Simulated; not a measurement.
Reaction (formal exchange of groups at the Hf–N bond): `C[N](C)[Hf]([NH2])([OH])[Cl]` + `C=CCN(CC)CC` → `CC[N](CC)[Hf]([OH])([Cl])[N](C)C` + `C=CCN`

Calculated with an electronic-structure code (gas phase, PBE0-D4/def2-TZVP geometries, no zero-point term in ΔE). CCSD(T)/CBS is the MP2 limit (def2-TZVPP, def2-QZVPP) plus CCSD(T) − MP2 in def2-TZVPP, frozen cores. DFT in def2-TZVPP. def2 core potentials past Kr. For Hf outer-core shells are correlated without core-valence functions, which leaves a few kJ/mol of doubt a bond. One conformer a species, not always the lowest.

```tsv
level	ΔE (kJ/mol)
LDA (SPW92)	16.5
B2PLYP	21.1
BHLYP	28.8
CAM-B3LYP	28.4
```

Task: What does CCSD(T)/CBS give? (An estimate is asked.)

Result: The calculation gave: +16.0 kJ/mol. The listed levels differ from it by 0.5, 5.1, 12.8, 12.4 kJ/mol.

Largest T1 diagnostic among the species: 0.014.

At CCSD(T), def2-SVP lies −5.5 kJ/mol from the extrapolated value and def2-TZVPP −4.5 kJ/mol. The D4 term adds −7.6 kJ/mol with B3LYP and −4.7 kJ/mol with PBE0; it sums over pairs of atoms, weighted by their polarisabilities, and B3LYP, whose exchange is more repulsive, gets the larger term. In def2-TZVPP, CCSD(T) changes the Hartree–Fock value by −23.6 kJ/mol (the triples alone add −4.2 kJ/mol) and MP2 changes it by −23.7 kJ/mol.

B3LYP here is the variant with VWN-RPA as its local correlation; programs differ in this.

CCSD(T)/CBS has its own doubt, a few kJ/mol and more with outer-core shells, so smaller differences from it don't rank the levels.

Wall times of runs on species here (11 to 28 atoms): PBE0-D4/def2-TZVPP single point (4 runs), 1.9 to 3.6 s each on 2 to 11 threads, plus one NVIDIA H100 GPU for 3 of the runs; PBE0-D4/def2-TZVP vibrational analysis (2 runs), 86 s to 3.7 min each on 2 threads, plus one NVIDIA H100 GPU for one of the runs. The processor was AMD EPYC 7R13 (where recorded). Some hosts and some GPUs were shared, and the program was a development build.
